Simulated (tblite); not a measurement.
`CCCS(=O)(=O)C(F)(F)F`. The geometry is computed with GFN2-xTB (gas phase).

```
atom  x, y, z in Å
C1     2.2581    0.3667   -0.1329
C2     1.4615   -0.6387    0.6877
C3     0.0564   -0.8058    0.1401
S4    -0.8398    0.7608    0.3604
O5    -0.7445    1.6008   -0.7893
O6    -0.5912    1.3169    1.6503
C7    -2.6419    0.1400    0.3894
F8    -2.8075   -0.7218    1.3966
F9    -3.5122    1.1256    0.5214
F10   -2.8969   -0.5180   -0.7448
H11    1.7673    1.3364   -0.1158
H12    3.2595    0.4765    0.2744
H13    2.3393    0.0410   -1.1675
H14    1.9634   -1.6092    0.6865
H15    1.3859   -0.2918    1.7197
H16    0.0432   -1.0125   -0.9263
H17   -0.5075   -1.5549    0.6896
```

Problem. What is the longest distance between nuclei?

Solution. F9···H12, 6.81 Å; the next longest distance is 6.32 Å.

Problem. Work out the bond lengths C1–C2, C1–H11, C1–H13, C3–H17, S4=O5, C7–F8 in Å.

Solution. For C1–C2 the difference vector is (-0.7966, -1.0054, 0.8206) Å, of length 1.5228 Å. C1–C2 1.523; C1–H11 1.087; C1–H13 1.088; C3–H17 1.087; S4=O5 1.427; C7–F8 1.336 Å.

Problem. Where is the centre of mass (commonest isotopes), and what is the radius of gyration?

Solution. Mass 176.012 u; centre at (-1.133, 0.312, 0.351) Å; Rg = √(Σ m r²/M) = 2.113 Å. As Ia + Ib + Ic = 2 Σ m r², the three principal moments sum to 1571.3 u·Å².

Problem. Give the dihedral angles C1–C2–C3–H16, C2–C3–S4–O6, H15–C2–C3–S4, C1–C2–C3–H17, O6–S4–C7–F9.

Solution. C1–C2–C3–H16 51° (synclinal); C2–C3–S4–O6 -43° (synclinal); H15–C2–C3–S4 55° (synclinal); C1–C2–C3–H17 177° (antiperiplanar); O6–S4–C7–F9 65° (synclinal). Dihedral signs follow IUPAC: positive where, seen along the central bond, the front bond turns clockwise onto the rear one.

Problem. What are the angles C2–C1–H13, C2–C3–H17, C2–C3–H16, O5–S4–O6?

Solution. From the scalar product of the two bond vectors; for C2–C1–H13 it is -0.5862 Å² over 1.5228 × 1.0877 Å², cos θ = -0.3539. C2–C1–H13 110.7°; C2–C3–H17 112.0°; C2–C3–H16 112.7°; O5–S4–O6 119.2°.

Its GFN2-xTB frequencies are all real (lowest 34 cm⁻¹). One conformer, not necessarily the lowest. 3 starts were optimised and ended at 0.00, 0.68 and 0.74 kcal/mol (GFN2-xTB); the lowest of these is shown.

On one thread, Arm Neoverse V1 (aarch64), shared host with 32 logical CPUs at a one-minute load of 18, this took 1.0 s. These figures are those of the optimisation.
